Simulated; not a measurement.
The gradient vanishes at this geometry of RuH2.

```xyz
3

Ru    -0.0156     0.0046    -0.6849
H      1.1902    -0.0249     0.3153
H     -1.1745     0.0202     0.3696
```
Charge 0, spin multiplicity 3.

Is this stationary point a minimum or a saddle point for r2SCANh/def2-TZVP with def2 ECPs, unrestricted? Give the evidence from the Hessian.

Minimum. Harmonic wavenumbers (cm⁻¹): 726, 2077, 2133. No other multiplicity that converged ends lower. At this point <S²> = 2.02. Spin–orbit coupling is left out, which matters for heavy atoms.
